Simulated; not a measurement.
Q: Valence configurations of Cm I (all share [Rn]). Calculated with a radial shooting solver on a logarithmic mesh with Libxc functionals: Dirac Kohn-Sham, PBEsol, spin-unpolarised, spherical densities, finite nucleus; open shells are shared between the two j in proportion to 2j + 1; Fermi nuclear charge, rms radius 5.8153 fm. Order these by energy: 5f7.5 6d1 7s1.5; 5f6 6d3 7p1; 5f6 6d1 7s2 7p1; 5f7 6d3; 5f6.5 6d1 7s2 7p0.5; 5f5.5 6d1.5 7s2 7p1; 5f7 6d1 7s2; 5f6.5 6d1 7s1 7p1.5; 5f8 6d1 7s1; 5f6.5 6d1.5 7s2.

A: From the lowest, in eV above it: 5f7.5 6d1 7s1.5 0.000; 5f8 6d1 7s1 0.230; 5f7 6d1 7s2 0.597; 5f6.5 6d1.5 7s2 3.242; 5f6.5 6d1 7s2 7p0.5 3.995; 5f7 6d3 5.786; 5f6.5 6d1 7s1 7p1.5 7.895; 5f6 6d1 7s2 7p1 8.771; 5f6 6d3 7p1 12.343; 5f5.5 6d1.5 7s2 7p1 13.303. NIST lists [Rn] 5f7 6d1 7s2 as the ground configuration; this level of theory puts 5f7.5 6d1 7s1.5 lower, by 0.597 eV. The energies are those of spherical spin-averaged densities, not of single terms.

Timing: 10 timed runs behind this needed 0.27 to 0.41 s of wall time each (median 0.29 s), on one thread (processor not recorded).
